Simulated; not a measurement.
`CC(C)(C)C[SiH3]` + `[OH][GaH][Br]` → `[SiH3][O][GaH][Br]` + `CC(C)(C)C`  (ligand exchange at the Si–C bond)

Computed with an electronic-structure code on PBE0-D4/def2-TZVP structures; ΔE is electronic, products minus reactants. CCSD(T)/CBS is the MP2 limit (def2-TZVPP, def2-QZVPP) plus CCSD(T) − MP2 in def2-TZVPP, frozen cores. Functionals use def2-TZVPP. B3LYP here is the variant with VWN-RPA as its local correlation; programs differ in this. For Br, Ga outer-core shells are correlated without core-valence functions, which leaves a few kJ/mol of doubt a bond. Scalar relativity is left out up to krypton. One conformer a species, not always the lowest.

`CC(C)(C)C[SiH3]`:

```xyz
20

C     1.610    1.164   -0.216
C     0.273    0.424   -0.195
C    -0.804    1.364    0.339
C    -0.080   -0.002   -1.617
C     0.413   -0.807    0.716
Si   -1.065   -1.944    0.963
H     1.894    1.489    0.789
H     1.557    2.050   -0.855
H     2.407    0.520   -0.599
H    -1.791    0.893    0.334
H    -0.865    2.267   -0.275
H    -0.586    1.670    1.366
H    -1.052   -0.499   -1.661
H     0.667   -0.693   -2.018
H    -0.122    0.867   -2.279
H     0.723   -0.481    1.717
H     1.232   -1.437    0.347
H    -1.523   -2.561   -0.312
H    -0.661   -3.044    1.882
H    -2.225   -1.242    1.574
```

`[OH][GaH][Br]`:

Z-matrix (Å, degrees):
```
Ga
O 1 1.773
Br 1 2.291 2 115.4
H 1 1.543 2 121.9 3 180.0
H 2 0.960 1 113.6 3 -0.0
```

`[SiH3][O][GaH][Br]`:

Cartesian coordinates in Å:
```
Si 1.070 -0.561 -0.674
O -0.479 -0.025 -0.626
Ga -1.567 0.696 0.566
Br -0.652 1.004 2.634
H 2.023 0.531 -0.336
H 1.275 -1.682 0.283
H 1.347 -1.040 -2.051
H -3.017 1.077 0.204
```

`CC(C)(C)C`:

```xyz
17

C    -0.358    1.432   -0.387
C     0.000    0.000    0.000
C     0.839    0.012    1.275
C     0.798   -0.648   -1.128
C    -1.279   -0.796    0.241
H    -0.930    1.922    0.406
H     0.543    2.027   -0.567
H    -0.961    1.454   -1.299
H     1.111   -1.004    1.575
H     0.291    0.471    2.102
H     1.764    0.578    1.131
H     1.067   -1.678   -0.878
H     1.722   -0.097   -1.322
H     0.219   -0.669   -2.056
H    -1.052   -1.829    0.521
H    -1.901   -0.822   -0.658
H    -1.872   -0.353    1.046
```

Question: Is it downhill or uphill in electronic energy at CCSD(T)/CBS, and by how much? (An estimate is asked.)

Answer: the program gave: Downhill: ΔE = -111.5 kJ/mol.

Question: What do these levels give: PBE-D4, revPBE-D4, r2SCAN0-D4, ωB97M-V, PBE, revPBE, B3LYP, HF/def2-SVP, CCSD(T)/def2-SVP, HF/def2-TZVPP, CCSD(T)/def2-TZVPP, MP2/CBS(def2)? (Best estimate.)

Answer: the program gave: PBE-D4 -94.7, revPBE-D4 -91.9, r2SCAN0-D4 -112.3, ωB97M-V -108.7, PBE -98.4, revPBE -101.3, B3LYP -118.8, HF/def2-SVP -135.3, CCSD(T)/def2-SVP -109.8, HF/def2-TZVPP -143.0, CCSD(T)/def2-TZVPP -112.8, MP2/CBS(def2) -112.4 kJ/mol.

Largest T1 diagnostic among the species: 0.012.

The D4 term adds +5.5 kJ/mol with B3LYP and +3.3 kJ/mol with PBE0; it sums over pairs of atoms, weighted by their polarisabilities, and B3LYP, whose exchange is more repulsive, gets the larger term. In def2-TZVPP, CCSD(T) changes the Hartree–Fock value by +30.2 kJ/mol (the triples alone add +4.3 kJ/mol) and MP2 changes it by +29.3 kJ/mol.

Wall-clock times of runs on species here (5 to 20 atoms): revPBE-D4/def2-TZVPP single point (4 runs), 2.2 to 15 s each on 2 to 4 threads, plus one NVIDIA H100 GPU for 2 of the runs; PBE0-D4/def2-TZVPP single point (4 runs), 4 to 15 s each on 2 to 4 threads, plus one NVIDIA H100 GPU for 2 of the runs; CCSD(T)/def2-SVP single point (4 runs), 7 to 22 s each on 2 to 4 threads, plus one NVIDIA H100 GPU for 2 of the runs; wB97M-V/def2-TZVPP single point (4 runs), 9 to 16 s each on 2 to 4 threads, plus one NVIDIA H100 GPU for 2 of the runs; PBE0-D4/def2-TZVP relaxation (4 runs), 15 s to 2.7 min each on 2 to 4 threads, plus one NVIDIA H100 GPU for 2 of the runs; PBE0-D4/def2-TZVP vibrational analysis (2 runs), 2 to 2.5 min each on 2 to 4 threads. The processor was AMD EPYC 7R13 (where recorded). Some hosts and some GPUs were shared with other jobs. The program was a development build.
